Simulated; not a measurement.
Input:

Input:
```yaml
crystal:
  periodic: [false, false, false]
  atoms:
    - {symbol: Si, position_ang: [-0.55320785, 0.17136907, -0.17273039]}
    - {symbol: F, position_ang: [1.07473403, -0.08299006, 0.27977855]}
    - {symbol: H, position_ang: [-0.70575794, -1.06312497, -1.11161160]}
    - {symbol: H, position_ang: [-1.22193838, -0.58913144, 1.01183005]}
basis:
  gaussian:
    orbitals: def2-TZVPD
hamiltonian:
  xc: {name: PBE}
total_charge: -1
output: {forces: true}
```

Q: Predict the final energy.

A: -390.39069 Eh (PBE/def2-TZVPD). The basis has 101 functions.

It need not be the lowest isomer of its formula. Whether it binds its extra electron was not tested at this geometry.
